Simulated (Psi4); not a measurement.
C$_{2}$Cl$_{4}$, singlet, geometry from GFN2-xTB. Base run: B3LYP/6-311++G** (Psi4).

Psi4 was given this input:
```
memory 2 GB

molecule {
0 1
C     0.00305246    0.00262455    0.66926011
C    -0.00305246   -0.00262455   -0.66926011
Cl    0.00298418    1.45814059    1.57060993
Cl    0.01139454   -1.44577756    1.58195950
Cl   -0.00298418   -1.45814059   -1.57060993
Cl   -0.01139454    1.44577756   -1.58195950
}

set {
  basis 6-311++g**
}

energy('b3lyp')
print_variables()
```

Each row names what was changed in the base input (with any setting that the change needs).

```csv
change,ΔE vs base (µEh),basis functions,orbitals kept,SCF cycles
base,0.0,164,164,7
s_tolerance = 1e-3 (with s_orthogonalization canonical),976,164,159,8
s_tolerance = 1e-6 (with s_orthogonalization canonical),0.0,164,164,7
s_orthogonalization = symmetric,0.0,164,164,7
s_tolerance = 1e-2 (with s_orthogonalization canonical),8489,164,156,8
puream = off,-3872,170,170,7
s_tolerance = 1e-5 (with s_orthogonalization canonical),0.0,164,164,7
s_tolerance = 1e-4 (with s_orthogonalization canonical),222,164,162,8
s_orthogonalization = partialcholesky,0.0,164,164,7
```
